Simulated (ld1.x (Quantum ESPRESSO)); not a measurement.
molybdenum (Mo) PAW: all-electron and pseudo phase curves

* Element: Mo
* Generator: ld1.x (Quantum ESPRESSO) 7.5
* Type: PAW
* Functional: PBE
* Relativity: scalar-relativistic
* Frozen core: [Kr]
* Valence charge: 6
* Reference configuration: 4d5 5s1 5p0
* Partial waves: 5s (bound): rcut 2.40, rcutus 2.95 bohr; 5s channel at 2.5 Ry: rcut 2.40, rcutus 2.95 bohr; 5p (bound, empty): rcut 3.30, rcutus 4.45 bohr; 5p channel at 3.65 Ry: rcut 3.30, rcutus 4.45 bohr; 4d (bound): rcut 1.85, rcutus 2.05 bohr; 4d channel at 2.7 Ry: rcut 1.85, rcutus 2.05 bohr; 4f channel at -0.05 Ry: rcut 3.55, rcutus 4.90 bohr; 4f channel at 1.7 Ry: rcut 3.55, rcutus 4.90 bohr
* Local potential: all-electron potential smoothed inside 1.65 bohr (lloc = -2)
* Core correction: Bessel-smoothed model core inside 1.00 bohr
* Augmentation charge: PSQ, inside the norm-conserving radii

The phase is arctan(r·u′/u) with u = r·R(r), unwrapped; energies in Ry, scanned from -2 to 5 Ry. A pole is an energy at which the radial function vanishes at the test radius. The pseudo phase is shifted by a multiple of π to meet the all-electron one at the reference energy, and phase errors are pseudo minus all-electron; the curves can meet again beyond the range given. Levels narrower than the energy grid can be missing from the lists of poles. Where the grid stepped over a known ghost or core level, its pole and its step of π were put in at the level’s energy.

Task: For each channel, where are the poles, and over which energies does the pseudopotential scatter like the atom?

Result:

```csv
channel,radius (bohr),reference energy (Ry),"poles, all-electron","poles, pseudo",unbroken range about the reference energy with phases within 0.05 rad,phase error 1 Ry above the reference energy (rad)
s,5.30,-0.30,"-0.17, 1.50, 4.16","-0.34, -0.17, 1.50, 4.14",above -0.3,-0.003
p,5.30,-0.08,"0.22, 1.99, 4.74","0.22, 1.90, 4.26, 4.86",below 0.6,-0.567
d,5.30,-0.28,"-0.26, 0.98, 2.98","-0.26, 0.98, 2.98",below 4.3,-0.000
f,5.30,-0.05,"1.10, 2.49, 4.47","1.17, 1.38, 2.80",below 0.5,+0.037
```

Note: ghost state, extra bound levels that the all-electron valence spectrum of the same l lacks: s at -4.6 eV (f not tested). A true bound ghost makes a file unfit for plane-wave use. Its overlap operator is not positive definite in a basis up to 400 Ry (lowest eigenvalue f -17.72), so the file is unfit for use: the generalised eigenproblem breaks down once the basis is large enough, and its test numbers describe a broken file.

Phases in the p channel:

```tsv
E (Ry)	all-electron	pseudo
-2.00	1.433	1.433
-1.76	1.423	1.423
-1.52	1.410	1.410
-1.28	1.394	1.393
-1.04	1.371	1.370
-0.80	1.336	1.335
-0.56	1.270	1.269
-0.32	1.087	1.085
-0.08	-0.521	-0.521
0.16	-1.510	-1.515
0.40	-1.687	-1.700
0.64	-1.851	-1.897
0.88	-2.360	-2.760
1.12	-4.109	-4.305
1.36	-4.506	-4.557
1.60	-4.622	-4.648
1.84	-4.684	-4.701
2.08	-4.728	-4.742
2.32	-4.769	-4.783
2.56	-4.818	-4.833
2.80	-4.898	-4.918
3.04	-5.112	-5.156
3.28	-6.574	-6.673
3.52	-7.545	-7.546
3.76	-7.703	-7.704
4.00	-7.767	-7.771
4.24	-7.804	-7.834
4.48	-7.830	-10.952
4.72	-7.852	-10.983
4.96	-7.872	-11.005
```

The run behind this took 3.3 s of wall time on one thread (processor not recorded).
